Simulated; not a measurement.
The gradient vanishes at this geometry of hydrogen telluride.

```xyz
3

Te     0.0004     0.7778     0.0102
H     -1.1707    -0.3883    -0.0039
H      1.1703    -0.3895    -0.0062
```
Charge 0, spin multiplicity 1.

Problem. A frequency calculation with r2SCANh/def2-TZVP with def2 ECPs, unrestricted follows. What does it show?

Solution. Minimum. Modes (cm⁻¹): 898, 2171, 2178. No other multiplicity that converged ends lower. At this point <S²> = 0.00. Spin–orbit coupling is left out, which matters for heavy atoms.
